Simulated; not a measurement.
Es, configuration [Xe] 4f14 5d10 5f11 6s1.5 6p6 7s2 6d0.5 (fractional occupations, a model configuration). All-electron calculation, scalar-relativistic Kohn-Sham, exchange-only B88, spin-polarised, spherical densities, finite nucleus; open shells are filled with parallel spins first (spin-orbit coupling, left out, can overturn this in heavy ions); Fermi nuclear charge, rms radius 5.85 fm (estimated from 0.836 A^(1/3) + 0.57 fm). Program: a radial shooting solver on a logarithmic mesh with Libxc functionals.

Local quantities along the radius. ELF = 1/(1 + alpha^2) is the electron localisation function; alpha = (tau - tau_W)/tau_unif compares the Pauli kinetic energy density with that of the uniform gas (summed over spins); 4 pi r^2 rho is in e/bohr. tau is taken from the large components.

r (bohr),ELF,alpha,4 pi r^2 rho
0.0005084,1.000,0.01463,14.00
0.0007172,1.000,0.01681,21.80
0.001004,1.000,0.01994,32.92
0.001416,0.999,0.02490,48.89
0.001981,0.999,0.03287,69.50
0.002794,0.998,0.04741,94.90
0.003941,0.994,0.07632,121.1
0.005515,0.981,0.1391,140.7
0.00778,0.917,0.3011,146.6
0.01089,0.669,0.7039,137.0
0.01536,0.360,1.333,127.4
0.02166,0.424,1.166,145.3
0.03031,0.695,0.6622,185.9
0.04276,0.707,0.6435,195.1
0.05983,0.396,1.234,162.0
0.0844,0.491,1.018,174.2
0.119,0.696,0.6610,189.0
0.1666,0.351,1.359,131.0
0.235,0.585,0.8424,140.2
0.3288,0.658,0.7204,115.2
0.4638,0.294,1.548,54.39
0.6543,0.638,0.7530,48.48
0.9156,0.482,1.037,29.81
1.291,0.461,1.082,15.53
1.807,0.439,1.130,6.902
2.549,0.182,2.122,2.156
3.596,0.296,1.542,0.8794
5.032,0.564,0.8792,0.3531
7.098,0.134,2.543,0.07194
9.932,0.003,18.43,0.007541
14.01,0.000,107.0,0.0005018

On this mesh the ELF has minima near r = 0.018, 0.071, 0.17, 0.46, 1.1, 3.0 bohr, which separate the shells, and maxima near 0.036 (0.75), 0.12 (0.70), 0.28 (0.71), 0.65 (0.64), 1.5 (0.49), 5.0 (0.56).

Self-consistent cycle (total energy in hartree, residual of the potential): 1: -33786.98396, 1e+01; 2: -33790.95807, 7e+00; 3: -33789.95779, 2e+00; 4: -33789.40679, 3e-01; 5: -33789.41860, 1e-01; 6: -33789.43000, 8e-03; 7: -33789.43146, 4e-03; 8: -33789.43146, 2e-03; 9: -33789.43148, 9e-04; 10: -33789.43148, 2e-04; 11: -33789.43148, 2e-05; 12: -33789.43148, 2e-06; 13: -33789.43148, 5e-07; 14: -33789.43148, 8e-08; 15: -33789.43148, 4e-08; 16: -33789.43148, 2e-08.

Cost: the calculation behind this took 0.45 s of wall time on one thread (processor not recorded).
